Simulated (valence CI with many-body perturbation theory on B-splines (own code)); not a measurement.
## Mt XXVII: E2, M1, M2 decay

Computed by relativistic CI+MBPT: five valence electrons over a frozen Dirac-Fock core [Xe] 4f14 5d10, a basis of 7 s, 7 p, 7 d, 7 f, 4 g, 2 h functions for each j, with the one-electron correlation potential Σ1 (screened to all orders), the two-electron term Σ2, the three-electron term Σ3, Breit, model QED; selected single and double excitations, second order for the rest, scaled by the run's own slope (own B-spline code, finite nucleus).

The last digits are not significant, and no measured levels were compared; by estimate large intervals hold to a few tenths of a per cent, small ones and those within an open d or f shell to about a per cent. Among the levels kept, up to 970 cm⁻¹ of a level comes from second order outside the variational space, and about a tenth of that is noise between levels of different J, which matters for small intervals. The start configuration was taken from a lighter ion of the sequence.

Lines 1 to 50 of 120 in falling wavelength, among levels below 200500 cm⁻¹, chosen from the decays that carry over 1 % of a level's rate. Wavelengths and rates use the calculated energies. Electric multipoles are in the length gauge, E1 and E2 with the static RPA response of the core. S is in atomic units (e²a₀⁴ for E2 and M2, e²a₀⁶ for E3), for M1 in squared Bohr magnetons. Weak lines are less certain than strong ones. Lines between different terms over intervals too small for the method are left out, as are lines whose strength nearly cancels. Where a level lies close to another of its J and parity, the split of strength between their lines is uncertain.

Levels are named by their leading jj configuration (3d3/2^4 stands for four electrons in 3d with j = 3/2), which in mixed levels can hold well under half, so a name can repeat and another be missing. Letters in brackets count levels of one name in rising energy.

| λ vac (Å) | Upper | Lower | Type | A (s⁻¹) | S (a.u.) |
| --- | --- | --- | --- | --- | --- |
| 15260 | (5f5/2^3 5f7/2 6s) J=17/2 | (5f5/2^3 5f7/2 6s) J=15/2 [a] | M1 | 7.26e+00 | 1.72e+01 |
| 14950 | (5f5/2^3 5f7/2 6s) J=15/2 [a] | (5f5/2^3 5f7/2 6s) J=13/2 [a] | M1 | 1.15e+01 | 2.28e+01 |
| 9837 | (5f5/2^3 6s^2) J=3/2 | (5f5/2^4 6s) J=7/2 | M2 | 2.52e-11 | 8.30e-09 |
| 8158 | (5f5/2^3 5f7/2 6s) J=15/2 [b] | (5f5/2^3 5f7/2 6s) J=15/2 [a] | M1 | 1.86e+01 | 5.98e+00 |
| 8036 | (5f5/2^2 5f7/2 6s^2) J=15/2 | (5f5/2^2 5f7/2 6s^2) J=13/2 | M1 | 1.97e+01 | 6.08e+00 |
| 7881 | (5f5/2^4 6s) J=9/2 | (5f5/2^4 6s) J=7/2 | M1 | 8.59e+01 | 1.56e+01 |
| 7180 | (5f5/2^3 6s^2) J=5/2 | (5f5/2^3 6s^2) J=3/2 | M1 | 2.82e+00 | 2.32e-01 |
| 6614 | (5f5/2^3 5f7/2 6s) J=13/2 [a] | (5f5/2^3 5f7/2 6s) J=11/2 [a] | M1 | 1.76e+02 | 2.64e+01 |
| 6361 | (5f5/2^3 5f7/2 6s) J=7/2 [c] | (5f5/2^3 5f7/2 6s) J=5/2 [a] | M1 | 7.91e+01 | 6.04e+00 |
| 6082 | (5f5/2^3 5f7/2 6s) J=13/2 [b] | (5f5/2^3 5f7/2 6s) J=13/2 [a] | M1 | 3.96e+01 | 4.63e+00 |
| 5849 | (5f5/2^2 5f7/2 6s^2) J=9/2 [b] | (5f5/2^2 5f7/2 6s^2) J=7/2 [b] | M1 | 8.07e+01 | 5.99e+00 |
| 5541 | (5f5/2^3 5f7/2 6s) J=9/2 [b] | (5f5/2^3 5f7/2 6s) J=9/2 [a] | M1 | 9.11e+01 | 5.75e+00 |
| 5278 | (5f5/2^3 5f7/2 6s) J=15/2 [b] | (5f5/2^3 5f7/2 6s) J=13/2 [a] | M1 | 3.53e+01 | 3.08e+00 |
| 4773 | (5f5/2^3 5f7/2 6s) J=7/2 [c] | (5f5/2^3 5f7/2 6s) J=7/2 [a] | M1 | 8.41e+01 | 2.71e+00 |
| 4642 | (5f5/2^3 5f7/2 6s) J=11/2 [b] | (5f5/2^3 5f7/2 6s) J=9/2 [a] | M1 | 5.33e+01 | 2.37e+00 |
| 4640 | (5f5/2^2 5f7/2 6s^2) J=13/2 | (5f5/2^2 5f7/2 6s^2) J=11/2 [a] | M1 | 1.95e+02 | 1.01e+01 |
| 4500 | (5f5/2^3 5f7/2 6s) J=9/2 [c] | (5f5/2^3 5f7/2 6s) J=7/2 [b] | M1 | 1.69e+02 | 5.73e+00 |
| 4331 | (5f5/2^3 5f7/2 6s) J=9/2 [d] | (5f5/2^3 5f7/2 6s) J=7/2 [b] | M1 | 2.23e+02 | 6.71e+00 |
| 4010 | (5f5/2^3 5f7/2 6s) J=11/2 [b] | (5f5/2^3 5f7/2 6s) J=11/2 [a] | M1 | 3.64e+01 | 1.05e+00 |
| 3599 | (5f5/2^2 5f7/2^2 6s) J=15/2 [a] | (5f5/2^3 5f7/2 6s) J=15/2 [b] | M1 | 4.91e+01 | 1.36e+00 |
| 3420 | (5f5/2^2 5f7/2 6s^2) J=11/2 [b] | (5f5/2^2 5f7/2 6s^2) J=9/2 [a] | M1 | 5.61e+01 | 9.99e-01 |
| 3324 | (5f5/2^3 5f7/2 6s) J=1/2 [a] | (5f5/2^4 6s) J=3/2 | M1 | 8.48e+02 | 2.31e+00 |
| 3301 | (5f5/2^2 5f7/2^2 6s) J=15/2 [a] | (5f5/2^3 5f7/2 6s) J=13/2 [b] | M1 | 4.57e+02 | 9.75e+00 |
| 3203 | (5f5/2^3 5f7/2 6s) J=3/2 [a] | (5f5/2^4 6s) J=5/2 | M1 | 1.46e+02 | 7.13e-01 |
| 3188 | (5f5/2^2 5f7/2 6s^2) J=5/2 [a] | (5f5/2^3 6s^2) J=5/2 | M1 | 1.30e+02 | 9.34e-01 |
| 3168 | (5f5/2^3 5f7/2 6s) J=13/2 [b] | (5f5/2^3 5f7/2 6s) J=11/2 [a] | M1 | 3.04e+02 | 5.01e+00 |
| 3152 | (5f5/2^2 5f7/2^2 6s) J=13/2 [a] | (5f5/2^3 5f7/2 6s) J=11/2 [b] | M1 | 1.56e+02 | 2.54e+00 |
| 3126 | (5f5/2^2 5f7/2 6s^2) J=3/2 [a] | (5f5/2^3 6s^2) J=5/2 | M1 | 7.25e+01 | 3.28e-01 |
| 3108 | (5f5/2^3 5f7/2 6s) J=3/2 [d] | (5f5/2^4 6s) J=1/2 | M1 | 1.05e+03 | 4.69e+00 |
| 3063 | (5f5/2^2 5f7/2^2 6s) J=17/2 [a] | (5f5/2^3 5f7/2 6s) J=15/2 [b] | M1 | 4.99e+02 | 9.57e+00 |
| 3043 | (5f5/2^3 5f7/2 6s) J=11/2 [a] | (5f5/2^4 6s) J=9/2 | M1 | 1.98e+03 | 2.48e+01 |
| 3006 | (5f5/2^3 5f7/2 6s) J=9/2 [d] | (5f5/2^3 5f7/2 6s) J=7/2 [a] | M1 | 6.89e+01 | 6.94e-01 |
| 2929 | (5f5/2^3 5f7/2 6s) J=5/2 [a] | (5f5/2^4 6s) J=5/2 | M1 | 1.58e+02 | 8.85e-01 |
| 2871 | (5f5/2^3 5f7/2 6s) J=11/2 [c] | (5f5/2^3 5f7/2 6s) J=9/2 [a] | M1 | 2.40e+02 | 2.52e+00 |
| 2811 | (5f5/2^3 5f7/2 6s) J=3/2 [a] | (5f5/2^4 6s) J=3/2 | M1 | 6.36e+02 | 2.10e+00 |
| 2806 | (5f5/2^2 5f7/2 6s^2) J=9/2 [b] | (5f5/2^2 5f7/2 6s^2) J=9/2 [a] | M1 | 9.58e+01 | 7.84e-01 |
| 2772 | (5f5/2^2 5f7/2^2 6s) J=11/2 [a] | (5f5/2^3 5f7/2 6s) J=11/2 [b] | M1 | 2.02e+02 | 1.91e+00 |
| 2758 | (5f5/2^3 5f7/2 6s) J=9/2 [a] | (5f5/2^4 6s) J=9/2 | M1 | 1.67e+02 | 1.29e+00 |
| 2707 | (5f5/2^4 5f7/2) J=7/2 [a] | (5f5/2^5) J=5/2 | M1 | 2.07e+03 | 1.22e+01 |
| 2664 | (5f5/2^3 5f7/2 6s) J=9/2 [e] | (5f5/2^3 5f7/2 6s) J=7/2 [b] | M1 | 3.44e+02 | 2.41e+00 |
| 2655 | (5f5/2^2 5f7/2^2 6s) J=9/2 [a] | (5f5/2^3 5f7/2 6s) J=7/2 [c] | M1 | 1.08e+03 | 7.47e+00 |
| 2648 | (5f5/2^3 6s^2) J=5/2 | (5f5/2^3 6s^2) J=9/2 | E2 | 2.93e-01 | 2.04e-01 |
| 2641 | (5f5/2 5f7/2^2 6s^2) J=3/2 [a] | (5f5/2^2 5f7/2 6s^2) J=5/2 [b] | M1 | 2.50e+02 | 6.81e-01 |
| 2607 | (5f5/2^2 5f7/2^2 6s) J=17/2 [a] | (5f5/2^3 5f7/2 6s) J=17/2 | M1 | 1.28e+03 | 1.52e+01 |
| 2598 | (5f5/2^3 5f7/2 6s) J=5/2 [a] | (5f5/2^4 6s) J=3/2 | M1 | 1.72e+02 | 6.70e-01 |
| 2594 | (5f5/2 5f7/2^2 6s^2) J=13/2 [a] | (5f5/2^2 5f7/2 6s^2) J=13/2 | M1 | 4.55e+02 | 4.12e+00 |
| 2559 | (5f5/2^3 5f7/2 6s) J=7/2 [b] | (5f5/2^4 6s) J=5/2 | M1 | 2.14e+03 | 1.07e+01 |
| 2526 | (5f5/2^4 5f7/2) J=7/2 [a] | (5f5/2^2 5f7/2 6s^2) J=5/2 [a] | M1 | 2.14e+02 | 1.02e+00 |
| 2497 | (5f5/2^2 5f7/2^2 6s) J=15/2 [a] | (5f5/2^3 5f7/2 6s) J=15/2 [a] | M1 | 8.54e+02 | 7.88e+00 |
| 2440 | (5f5/2 5f7/2^2 6s^2) J=15/2 | (5f5/2^2 5f7/2 6s^2) J=15/2 | M1 | 1.03e+03 | 8.89e+00 |

Time and hardware: the calculation behind this took 25 min of wall time on one thread of Intel Xeon at 2.3 GHz. The host was shared with other jobs, which can slow a run.
